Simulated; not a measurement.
Reactions of C2H8BClSi (`CB([SiH3])CCl`).

Program: an electronic-structure code. Geometries: PBE0-D4/def2-TZVP. ΔE: electronic, gas phase. CCSD(T)/CBS is the MP2 limit (def2-TZVPP, def2-QZVPP) plus CCSD(T) − MP2 in def2-TZVPP, frozen cores. This one scheme is used for every species. Functionals use def2-TZVPP. Each species was taken in one conformer, which may not be the lowest. Close contacts that the SMILES don't draw, and that count in the energies: Cl···B 2.32 Å in `CB([SiH3])CCl`.

```csv
reaction,ωB97M-V (kJ/mol),HF/CBS(def2) (kJ/mol),CCSD/CBS(def2) (kJ/mol),CCSD(T)/CBS(def2) (kJ/mol)
`CB([SiH3])CCl` + H₂S → `CB([SiH3])S` + `CCl`,-88,-100,-91,-90
`CB([SiH3])CCl` + BH₃ → `BB(C)CCl` + SiH₄,-17,-28,-16,-12
`CB([SiH3])CCl` + CH₄ → `CB(C)CCl` + SiH₄,-22,-38,-21,-18
`CB([SiH3])CCl` + H₂S → `CB(S)CCl` + SiH₄,-114,-121,-113,-113
`CB([SiH3])CCl` + H–F → `CB(F)[SiH3]` + `CCl`,-136,-173,-133,-127
`CB([SiH3])CCl` + NH₃ → `CB(N)[SiH3]` + `CCl`,-132,-151,-132,-128
`CB([SiH3])CCl` + NH₃ → `CB(N)CCl` + SiH₄,-154,-176,-152,-148
`CB([SiH3])CCl` + H–F → `CB(F)CCl` + SiH₄,-172,-209,-165,-159
`CB([SiH3])CCl` + `C#C` → `C#CB(C)CCl` + SiH₄,-74,-94,-72,-70
`CB([SiH3])CCl` → `CC([SiH3])BCl`,-134,-145,-135,-133
```

Largest T1 diagnostic: 0.014, for `CB([SiH3])S`.

Wall-clock times of runs on species here (2 to 13 atoms): B97M-V/def2-TZVPP single point (12 runs), 0.45 to 17 s each; CCSD(T)/def2-TZVPP single point (19 runs), 0.25 s to 12 min each. They ran on 2 to 4 threads of various AMD EPYC, Arm Neoverse and Intel Xeon processors (where recorded). Some hosts were shared with other jobs. The program was a development build.
